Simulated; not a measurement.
All-electron atom: the berkelium ion Bk11+ in [Xe] 4f14 5d9 5f2 6s2 6p5 (not the ground configuration).

Calculated with a radial shooting solver on a logarithmic mesh with Libxc functionals: scalar-relativistic Kohn-Sham, r2SCAN, spin-polarised, spherical densities, finite nucleus; open shells are filled with parallel spins first (spin-orbit coupling, left out, can overturn this in heavy ions); meta-GGA in the generalised Kohn-Sham scheme; Fermi nuclear charge, rms radius 5.82 fm (estimated from 0.836 A^(1/3) + 0.57 fm).

Energy parts (hartree):
| part | energy |
|---|---|
| total | -32015.1161 |
| kinetic | 38515.6119 |
| electron-nucleus | -81192.3033 |
| Hartree | 11173.1812 |
| exchange-correlation | -511.6059 |

Orbitals (lengths in bohr, moments of r in powers of bohr; <r^-3> diverges for s and p1/2):
1s up: occ. 1; eigenvalue (hartree) -4865.917; <r^2> 0.0002247; <r> 0.01260; <r^4> 1.472e-07
1s down: occ. 1; eigenvalue (hartree) -4865.912; <r^2> 0.0002247; <r> 0.01260; <r^4> 1.472e-07
2s up: occ. 1; eigenvalue (hartree) -936.3948; <r^2> 0.003332; <r> 0.05283; <r^4> 0.00001960
2s down: occ. 1; eigenvalue (hartree) -936.3792; <r^2> 0.003332; <r> 0.05283; <r^4> 0.00001960
2p up: occ. 3; eigenvalue (hartree) -764.2769; <r^2> 0.003069; <r> 0.05000; <r^4> 0.00001889; <r^-3> 59720
2p down: occ. 3; eigenvalue (hartree) -764.2616; <r^2> 0.003069; <r> 0.05000; <r^4> 0.00001889; <r^-3> 59720
3s up: occ. 1; eigenvalue (hartree) -246.7527; <r^2> 0.02133; <r> 0.1364; <r^4> 0.0006880
3s down: occ. 1; eigenvalue (hartree) -246.7272; <r^2> 0.02133; <r> 0.1364; <r^4> 0.0006878
3p up: occ. 3; eigenvalue (hartree) -199.4158; <r^2> 0.02339; <r> 0.1419; <r^4> 0.0008567; <r^-3> 14830
3p down: occ. 3; eigenvalue (hartree) -199.3878; <r^2> 0.02338; <r> 0.1419; <r^4> 0.0008565; <r^-3> 14830
3d up: occ. 5; eigenvalue (hartree) -161.4927; <r^2> 0.01959; <r> 0.1295; <r^4> 0.0006679; <r^-3> 1560
3d down: occ. 5; eigenvalue (hartree) -161.4642; <r^2> 0.01959; <r> 0.1295; <r^4> 0.0006678; <r^-3> 1561
4s up: occ. 1; eigenvalue (hartree) -70.70610; <r^2> 0.09717; <r> 0.2935; <r^4> 0.01347
4s down: occ. 1; eigenvalue (hartree) -70.68278; <r^2> 0.09721; <r> 0.2936; <r^4> 0.01348
4p up: occ. 3; eigenvalue (hartree) -55.21095; <r^2> 0.1149; <r> 0.3181; <r^4> 0.01917; <r^-3> 4021
4p down: occ. 3; eigenvalue (hartree) -55.19391; <r^2> 0.1149; <r> 0.3182; <r^4> 0.01916; <r^-3> 4017
4d up: occ. 5; eigenvalue (hartree) -40.69360; <r^2> 0.1245; <r> 0.3292; <r^4> 0.02371; <r^-3> 390.7
4d down: occ. 5; eigenvalue (hartree) -40.67170; <r^2> 0.1245; <r> 0.3291; <r^4> 0.02366; <r^-3> 390.4
4f up: occ. 7; eigenvalue (hartree) -25.77975; <r^2> 0.1196; <r> 0.3206; <r^4> 0.02491; <r^-3> 89.25
4f down: occ. 7; eigenvalue (hartree) -25.74638; <r^2> 0.1194; <r> 0.3205; <r^4> 0.02479; <r^-3> 89.25
5s up: occ. 1; eigenvalue (hartree) -21.78049; <r^2> 0.3986; <r> 0.5977; <r^4> 0.2202
5s down: occ. 1; eigenvalue (hartree) -21.65729; <r^2> 0.3969; <r> 0.5964; <r^4> 0.2185
5p up: occ. 3; eigenvalue (hartree) -16.79381; <r^2> 0.5006; <r> 0.6688; <r^4> 0.3517; <r^-3> 1035
5p down: occ. 3; eigenvalue (hartree) -16.64516; <r^2> 0.4989; <r> 0.6675; <r^4> 0.3497; <r^-3> 1043
5d up: occ. 5; eigenvalue (hartree) -11.73405; <r^2> 0.6472; <r> 0.7573; <r^4> 0.6081; <r^-3> 88.75
5d down: occ. 4; eigenvalue (hartree) -11.57312; <r^2> 0.6463; <r> 0.7565; <r^4> 0.6079; <r^-3> 89.26
5f up: occ. 2; eigenvalue (hartree) -6.83823; <r^2> 0.9790; <r> 0.9241; <r^4> 1.492; <r^-3> 14.61
5f down: occ. 0; eigenvalue (hartree) -6.68104; <r^2> 0.9866; <r> 0.9271; <r^4> 1.525; <r^-3> 14.58
6s up: occ. 1; eigenvalue (hartree) -8.29065; <r^2> 1.526; <r> 1.174; <r^4> 3.155
6s down: occ. 1; eigenvalue (hartree) -8.16317; <r^2> 1.542; <r> 1.180; <r^4> 3.225
6p up: occ. 3; eigenvalue (hartree) -6.68413; <r^2> 1.972; <r> 1.334; <r^4> 5.265; <r^-3> 278.3
6p down: occ. 2; eigenvalue (hartree) -6.57870; <r^2> 1.996; <r> 1.342; <r^4> 5.400; <r^-3> 272.5

The highest occupied level is 6p down at -179.02 eV. The configuration is held as typed, so some empty levels lie below it. The density falls to 0.001 e/bohr^3 at r = 2.64 bohr. The electron density at the nucleus is 1.054e+07 e/bohr^3 (large components only). Spin moment in Bohr magnetons: 4.

The calculation behind this took 0.28 s (wall time) on one thread (processor not recorded).
